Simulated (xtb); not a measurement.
CH₃AlF₂ (SMILES [CH3][Al]([F])[F]), singlet, at a GFN2-xTB geometry (such geometries of metal compounds can be far from the true shape).

Here is a job for xtb.
```
$ xtb mol.xyz --gfn 2 --json

# file mol.xyz
7

Al     0.05180306     0.04011766     0.00222470
C     -1.50805595    -1.16573156    -0.06233932
H     -1.30669362    -2.03874718    -0.68318980
H     -2.37664668    -0.64890162    -0.46820696
H     -1.76055472    -1.53755322     0.93063349
F      0.01100760     1.60162551    -0.52911869
F      1.52441362    -0.41295198     0.59199405
```

### Question
What does this run give for the partial charges in atom order, HOMO-LUMO gap, dipole moment, total energy?

### Answer

```
Quantity                                                                                  Result
-----------------------------  -----------------------------------------------------------------
partial charges in atom order  Al1 0.48, C2 -0.20, H3 0.08, H4 0.08, H5 0.08, F6 -0.26, F7 -0.26
HOMO-LUMO gap                                                                            4.76 eV
dipole moment                                                                             3.47 D
total energy                                                                         -14.3646 Eh
```
